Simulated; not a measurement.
Results of a calculation; reference values are marked as such.
Cm II, configuration [Rn] 5f7 7s2. Level of theory: Dirac Kohn-Sham, PBE, spin-unpolarised, spherical densities, point nucleus; open shells fill j = l - 1/2 first (a radial shooting solver on a logarithmic mesh with Libxc functionals).

Normalised radial functions P(r) = r R(r) (large component), r in bohr:

| r | 5d5/2 | 5f5/2 | 7s1/2 |
|---|---|---|---|
| 0.0007229 | 0.0000 | 0.0000 | 0.0226 |
| 0.0009876 | 0.0000 | 0.0000 | 0.0273 |
| 0.00136 | 0.0000 | 0.0000 | 0.0326 |
| 0.001858 | 0.0001 | 0.0000 | 0.0382 |
| 0.002559 | 0.0003 | 0.0000 | 0.0437 |
| 0.003496 | 0.0007 | 0.0000 | 0.0478 |
| 0.004814 | 0.0016 | 0.0000 | 0.0492 |
| 0.006576 | 0.0037 | 0.0000 | 0.0455 |
| 0.009056 | 0.0088 | 0.0001 | 0.0338 |
| 0.01237 | 0.0197 | 0.0004 | 0.0125 |
| 0.01704 | 0.0433 | 0.0013 | -0.0189 |
| 0.02328 | 0.0887 | 0.0036 | -0.0521 |
| 0.03206 | 0.1716 | 0.0101 | -0.0726 |
| 0.04379 | 0.2949 | 0.0261 | -0.0574 |
| 0.06031 | 0.4413 | 0.0640 | 0.0052 |
| 0.08239 | 0.5177 | 0.1385 | 0.0813 |
| 0.1135 | 0.3766 | 0.2651 | 0.0937 |
| 0.155 | -0.0585 | 0.4146 | -0.0092 |
| 0.2135 | -0.5930 | 0.5011 | -0.1329 |
| 0.2916 | -0.6828 | 0.3823 | -0.0803 |
| 0.4016 | -0.0194 | -0.0147 | 0.1324 |
| 0.5531 | 0.9269 | -0.5487 | 0.1775 |
| 0.7556 | 1.2958 | -0.9162 | -0.0826 |
| 1.041 | 0.9322 | -0.9512 | -0.3096 |
| 1.422 | 0.4020 | -0.7330 | -0.1487 |
| 1.958 | 0.0974 | -0.4395 | 0.2860 |
| 2.674 | 0.0128 | -0.2131 | 0.5945 |
| 3.683 | 0.0007 | -0.0789 | 0.5796 |
| 5.032 | 0.0000 | -0.0213 | 0.3358 |
| 6.929 | 0.0000 | -0.0034 | 0.1096 |
| 9.466 | 0.0000 | -0.0003 | 0.0183 |

5d5/2: eigenvalue -123.26 eV, 2 radial nodes at r = 0.150, 0.404 bohr, <r> = 0.818 bohr, 90 % of the charge inside 1.19 bohr. 5f5/2: eigenvalue -14.835 eV, 1 radial node at r = 0.398 bohr, <r> = 1.21 bohr, 90 % of the charge inside 1.94 bohr. 7s1/2: eigenvalue -10.488 eV, 6 radial nodes at r = 0.0142, 0.0591, 0.152, 0.331, 0.698, 1.60 bohr, <r> = 3.48 bohr, 90 % of the charge inside 5.01 bohr.

The run behind this took 0.22 s on one thread (processor not recorded).
